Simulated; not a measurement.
Species: the lawrencium ion Lr3+. Configuration: [Xe] 4f14 5d10 5f14 6s1.75 6p6 7s0.25 (fractional occupations, a model configuration).

Method: scalar-relativistic Kohn-Sham, r2SCAN, spin-unpolarised, spherical densities, finite nucleus; meta-GGA in the generalised Kohn-Sham scheme; Fermi nuclear charge, rms radius 5.95 fm (estimated from 0.836 A^(1/3) + 0.57 fm); computed with a radial shooting solver on a logarithmic mesh with Libxc functionals.

Energy parts (eV):
total: -1020275.41
kinetic: 1268386.84
electron-nucleus: -2643406.18
Hartree: 370561.56
exchange-correlation: -15817.63

Orbitals (lengths in bohr, moments of r in powers of bohr; <r^-3> diverges for s and p1/2; r(max) is where P^2 peaks):
orbital  occ.  eigenvalue (eV)      <r>      <r^2>  <r^-3>    r(max)
1s          2        -153935.9  0.01142  0.0001869       -  0.006490
2s          2        -30183.05  0.04789   0.002747       -   0.04014
2p          6        -23909.02  0.04633   0.002641   78170   0.03566
3s          2        -7922.833   0.1240    0.01766       -    0.1147
3p          6        -6219.801   0.1311    0.01999   19880    0.1205
3d         10        -4992.182   0.1202    0.01687    1955   0.09926
4s          2        -2174.691   0.2657    0.07966       -    0.2543
4p          6        -1619.943   0.2913    0.09633    5549    0.2774
4d         10        -1149.686   0.3010     0.1041   508.6    0.2799
4f         14        -684.1550   0.2898    0.09727   117.8    0.2389
5s          2        -530.6367   0.5373     0.3226       -    0.5156
5p          6        -352.4287   0.6115     0.4195    1446    0.5795
5d         10        -188.7789   0.7025     0.5603   113.0    0.6430
6s       1.75         -99.4981    1.173      1.537       -     1.074
6p          6         -57.5237    1.473      2.436   226.0     1.309
5f         14         -39.4280   0.9743      1.145   14.99    0.7604
7s       0.25         -25.1614    2.826      8.884       -     2.577
6d          0         -23.9894    2.208      5.578   8.938     1.825
7p          0         -17.2432    3.651      14.76   33.03     3.364

The highest occupied level is 7s at -25.161 eV. The electron density at the nucleus is 1.781e+07 e/bohr^3 (large components only).

The calculation behind this took 0.18 s of wall time on one thread (processor not recorded).
